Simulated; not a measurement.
Input:

```yaml
crystal:
  periodic: [false, false, false]
  atoms:
    - { symbol: Al, position_ang: [-0.198393, -0.354597, -0.238843] }
    - { symbol: H, position_ang: [-0.159985, -0.234329, 2.518809] }
    - { symbol: C, position_ang: [1.61722, -0.035721, -0.905916] }
    - { symbol: H, position_ang: [2.064106, -0.992159, -1.228054] }
    - { symbol: H, position_ang: [1.590467, 0.647051, -1.770666] }
    - { symbol: H, position_ang: [2.256728, 0.389607, -0.117379] }
    - { symbol: Cl, position_ang: [-1.835978, 0.170204, -1.50071] }
    - { symbol: F, position_ang: [0.521334, 0.409845, 2.471959] }
magnetization:
  spin_polarized: true
  initial_magnetization: 1
basis:
  gaussian: { orbitals: def2-SVP }
hamiltonian:
  xc: pbe0
  dispersion: d4
relax:
  f_tol: 0.03
  max_steps: 50
```

Command:

```bash
$ dft run input.yaml --threads 2 --pin off --max-ram 3072MiB --backend cpu --events-out ev --progress --plain --runs-dir out
```

Hardware: 2 threads of Arm Neoverse V2, with other jobs on the host.

Q: Roughly how long does this run take, and how much memory?

A: 110 s, with a peak of 0.22 GiB, for 37 ionic steps.
